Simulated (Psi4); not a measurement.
CaCl, doublet, at a GFN2-xTB geometry (such geometries of metal compounds can be far from the true shape) (the spin is typed, not shown lowest).

Input for Psi4:
```
memory 2 GB

molecule {
0 2
Ca   -0.00000000   -0.00000000   -1.08674836
Cl    0.00000000    0.00000000    1.27852748
}

set {
  basis 6-311g**
  reference uks
}

energy('cam-b3lyp')
print_variables()
```

Task: Estimate the dipole moment that Psi4 with CAM-B3LYP/6-311G** returns for this input.

Result: 4.31 D

Task: What <S^2> does CAM-B3LYP/6-311G** give?

Result: 0.750

Task: Give the number of basis functions at the level CAM-B3LYP/6-311G**.

Result: 65

These values belong to the state on which the SCF converged, which isn't shown to be the lowest.
